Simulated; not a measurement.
Relaxation path of SbCl5 (intended: SMILES [Cl][Sb]([Cl])([Cl])([Cl])[Cl]) (positions of Sb1 and Cl4 exchanged). Calculation: B3LYP (VWN5)/def2-TZVP with def2 ECPs, restricted.

SMILES: [Cl][Sb]([Cl])([Cl])([Cl])[Cl]
```xyz
6

Sb    -0.9842     1.0220    -1.9214
Cl     1.9829    -0.3601    -1.2080
Cl     0.9834    -1.0205     1.9258
Cl     0.0001     0.0018     0.0010
Cl    -1.6836    -1.6393    -0.0093
Cl    -0.2986     1.9960     1.2118
```
Charge 0, spin multiplicity 1.

Energy above the end point at the optimiser's evaluations (trial steps that it rejected included):

(evaluation, kcal/mol): (1, 235.61); (5, 170.29); (8, 122.46); (12, 33.13); (15, 10.69); (19, 1.03); (22, 0.46); (26, 0.26); (29, 0.11); (33, 0.01); (36, 0.00); (40, 0.00)

Distances along the way (Å):

```json
[
 {"evaluation": "1", "Cl2–Cl4": "2.35", "Sb1–Cl3": "4.78", "Sb1–Cl4": "2.39", "Cl3–Cl4": "2.39"},
 {"evaluation": "8", "Cl2–Cl4": "2.75", "Sb1–Cl3": "4.35", "Sb1–Cl4": "2.37", "Cl3–Cl4": "2.35"},
 {"evaluation": "16", "Cl2–Cl4": "3.13", "Sb1–Cl3": "4.99", "Sb1–Cl4": "3.78", "Cl3–Cl4": "2.01"},
 {"evaluation": "24", "Cl2–Cl4": "3.75", "Sb1–Cl3": "6.42", "Sb1–Cl4": "4.79", "Cl3–Cl4": "2.02"},
 {"evaluation": "32", "Cl2–Cl4": "3.39", "Sb1–Cl3": "6.77", "Sb1–Cl4": "4.87", "Cl3–Cl4": "2.02"},
 {"evaluation": "40", "Cl2–Cl4": "3.41", "Sb1–Cl3": "6.96", "Sb1–Cl4": "5.02", "Cl3–Cl4": "2.02"}
]
```

Outcome: it ends as a complex of Cl3Sb + Cl2 (closest contact Cl2···Cl4 3.4 Å), SMILES ClCl.[Cl][Sb]([Cl])[Cl]; very flat minimum (lowest mode 2 cm⁻¹; its symmetry is not resolved) (C1). Distances between the pieces and their soft modes are only loosely converged. Another start of this set ends 9.02 kcal/mol lower at this level (the intended structure, SMILES [Cl][Sb]([Cl])([Cl])([Cl])[Cl]; D3h).
